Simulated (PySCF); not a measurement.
# Two-component Hartree-Fock for Hs¹⁰²⁺ (hassium, charge +102)

Start: [He] 2s2 2p2; 2p1/2 filled at m_j = -1/2, +1/2. Calculated with PySCF 2.14 in an uncontracted even-tempered set (15 s from 120 bohr⁻², ratio 2.4; 14 p from 160 bohr⁻², ratio 2.4; 5 d from 500 bohr⁻², ratio 2.6; 4 f from 750 bohr⁻², ratio 2.6): generalised Hartree-Fock with the X2C-1e Hamiltonian and a Gaussian nucleus; one run each with spin-orbit coupling (SO) switched off, then screened by Boettger's factors.

| spinor shell | electrons | ε, spin-free (eV) | ε, screened SO (eV) | weight of nominal j (screened SO) | rms radius, screened SO (bohr) |
| --- | --- | --- | --- | --- | --- |
| 1s1/2 | 2 | -189155.7 | -188753.3 | 1.000 | 0.0116 |
| 2s1/2 | 2 | -48073.7 | -47947.1 | 1.000 | 0.0463 |
| 2p1/2 | 2 | -40382.7 | -47419.8 | 1.000 | 0.0378 |

```
   quantity     spin-free   screened SO
E (hartree)  -20877.02495  -21401.60594
        M_J             0             0
       ⟨J²⟩         2.000         0.000
       ⟨L²⟩         2.000         1.333
       ⟨S²⟩         2.000         1.333
```

Breit and QED terms are absent; they matter most for the inner s and p1/2 levels.

Densities and radii are taken from the X2C orbitals without a picture-change correction, which distorts them close to the nucleus.

Without spin-orbit coupling the j labels of p, d and f shells carry no meaning; the spin-free column gives the mean over the occupied spinors of each nl shell.

Of two timed runs behind this, the shorter took 4.5 s of wall time and the longer 8.4 s, on one thread of Arm Neoverse V1. The hosts were shared with other jobs, which can slow a run. Work shared with other runs, such as the integrals, isn't counted.
